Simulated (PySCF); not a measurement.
NiCpI(PH3), C5H8INiP (singlet state).
SMILES: `[PH3]->[Ni+]1234([I])<-[cH]5[cH]->1[cH]->2[cH-]->3[cH]->45`

The closed-shell ground state was solved at several levels (PySCF, density fitting, gas phase). Isolated species at its PBE0-D3(BJ)/def2-SVP geometry, gas phase. Atoms past krypton carry effective core potentials; spin–orbit coupling is left out.

| level | basis functions | HOMO (eV) | LUMO (eV) | gap (eV) | dipole (D) |
| --- | --- | --- | --- | --- | --- |
| PBE0/pcSseg-1 (pcSseg-2 on Ni, def2-TZVP on I) | 272 | -5.68 | -2.16 | 3.52 | 4.82 |
| B3LYP/pcSseg-1 (pcSseg-2 on Ni, def2-TZVP on I) | 272 | -5.41 | -2.40 | 3.01 | 4.75 |
| CAM-B3LYP/def2-SVPD | 257 | -6.97 | -1.23 | 5.74 | 4.91 |

(1) Estimate the row for PBE/pcSseg-1 (pcSseg-2 on Ni, def2-TZVP on I), a basis of 272 functions; the other rows only guide the guess.

(2) Over all these levels, which gives the widest orbital gap and which the narrowest?

(3) In the pcSseg-1 (pcSseg-2 on Ni, def2-TZVP on I) basis, how does the gap go with the fixed share of exact exchange?

(4) How far do the dipole and the HOMO energy spread over the levels?

## Answers

(1) HOMO -4.27 eV, LUMO -3.27 eV, gap 1.00 eV, dipole 4.38 D.

(2) CAM-B3LYP/def2-SVPD (range-separated hybrid) has the widest, 5.74 eV, and PBE/pcSseg-1 (pcSseg-2 on Ni, def2-TZVP on I) (GGA) the narrowest, 1.00 eV. Functional and basis both differ between the two, so the spread mixes both effects.

(3) PBE (0 %) 1.00 eV; B3LYP (20 %) 3.01 eV; PBE0 (25 %) 3.52 eV. Each rise in the share widens the gap here.

(4) The dipole runs from 4.38 to 4.91 D (mean 4.72 D) and the HOMO from -6.97 to -4.27 eV.

Timing: 4 timed runs behind this (inputs of 16 atoms) took 3.8 to 29 min of wall time each, on one thread of Intel Xeon at 2.5 GHz. Of these: TDDFT CAM-B3LYP/def2-SVPD, 29 min. The hosts were shared with other jobs.
